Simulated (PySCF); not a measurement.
**How methods differ on the excitation energy of At**

At [Xe] 4f14 5d10 6s2 6p5 (2P) → At [Xe] 4f14 5d10 6s2 6p4 6d1 (high-spin determinant), as a difference of total energies. Computed with PySCF 2.14 in aug-cc-pVTZ-DK3 (9s8p6d3f, 84 functions), with scalar relativity by spin-free X2C-1e. Correlated levels: valence: [Xe] 4f14 5d10 frozen. The calculations carry no spin-orbit coupling.

```tsv
method	excitation energy (cm⁻¹)
UHF	62041
LDA	66428
PBE	63940
PBE0	64909
r2SCAN	65064
M06	65481
r2SCAN0	65652
MP2 (valence)	65831
SCS-MP2 (valence)	66614
```

Spin-orbit coupling is strong in these open shells (close to jj coupling). The scalar numbers leave it out and a first-order estimate fails, so it can dominate the gap to the real levels.

The promoted electron is Rydberg-like, and one or two diffuse shells describe it only roughly, which tends to raise the upper state.

In the upper state the promoted electron has a positive orbital energy at LDA, PBE, r2SCAN, so the basis confines it.

One determinant can mix LS terms or lose the atom's symmetry, so its energy needn't be that of a pure term.
